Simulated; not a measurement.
Values are calculated unless marked as measured or tabulated.
Neutral chromium, 24 electrons, occupied as [Ar] 3d5 4s1. Level of theory: Dirac Kohn-Sham, PBE, spin-unpolarised, spherical densities, point nucleus; open shells fill j = l - 1/2 first (a radial shooting solver on a logarithmic mesh with Libxc functionals).

Radial electron density D(r) = 4 pi r^2 rho(r):

r (bohr)  D(r) (e/bohr)
0.003143          1.088
0.003629          1.411
0.004158          1.798
0.004764          2.283
0.005458          2.886
0.006253          3.631
0.007164          4.543
0.008208          5.648
0.009403          6.971
0.01086           8.632
0.01244           10.46
0.01425           12.54
0.01633           14.84
0.01871           17.32
0.02144           19.89
0.02456           22.42
0.02814           24.77
0.03249           26.83
0.03723           28.18
0.04265           28.78
0.04887           28.56
0.05598           27.55
0.06414           25.96
0.07348           24.17
0.08419           22.67
0.09723           21.95
0.1114            22.48
0.1276            24.23
0.1462            26.83
0.1675            29.48
0.1919            31.20
0.2199            31.11
0.2519            28.78
0.2909            24.22
0.3333            19.00
0.3819            14.28
0.4375            11.23
0.5012            10.30
0.5743            11.07
0.6579            12.47
0.7538            13.34
0.8705            12.92
0.9973            11.26
1.143             8.871
1.309             6.414
1.5               4.357
1.718             2.882
1.969             1.941
2.255             1.375
2.605             1.008
2.984            0.7654
3.419            0.5664
3.917            0.3951
4.488            0.2538
5.141            0.1479
5.89            0.07719
6.749           0.03543
7.794           0.01317
8.929          0.004316
10.23          0.001160
11.72         0.0002511

D(r) has 3 maxima, at r = 0.0440, 0.205, 0.778 bohr, and minima at 0.0980, 0.497 bohr, inside which lie 2.13, 10.54 electrons.

Timing: the calculation behind this took 0.15 s of wall time on one thread (processor not recorded).
